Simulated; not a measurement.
The germanium ion Ge25+, 7 electrons, occupied as [He] 2s2 2p3. Method: scalar-relativistic Kohn-Sham, SCAN, spin-polarised, spherical densities, finite nucleus; open shells are filled with parallel spins first; meta-GGA in the generalised Kohn-Sham scheme; Fermi nuclear charge, rms radius 4.0742 fm; computed with a radial shooting solver on a logarithmic mesh with Libxc functionals.

Normalised radial functions P(r) = r R(r), r in bohr:

```
   r/bohr * 1s up (the largest magnitude, 4.15, reaches the edge; | marks zero)
 0.002097 |         *
 0.002541 |           *
 0.003079 |             *
 0.003731 |                *
 0.004521 |                   *
 0.005477 |                      *
 0.006637 |                          *
 0.008106 |                              *
 0.009822 |                                  *
   0.0119 |                                       *
  0.01442 |                                           *
  0.01747 |                                               *
  0.02117 |                                                   *
  0.02565 |                                                     *
  0.03108 |                                                      *
  0.03766 |                                                     *
  0.04563 |                                                 *
  0.05529 |                                            *
    0.067 |                                    *
  0.08118 |                            *
  0.09836 |                   *
   0.1192 |            *
   0.1444 |      *
   0.1764 |  *
   0.2137 |*
    0.259 *
   0.3138 *
   0.3802 *
   0.4606 *
   0.5582 *
   0.6763 *
```

1s up: eigenvalue -12502.2 eV, 0 radial nodes, <r> = 0.0469 bohr, 90 % of the charge inside 0.0838 bohr.

The run behind this took 0.1 s of wall time on one thread (processor not recorded).
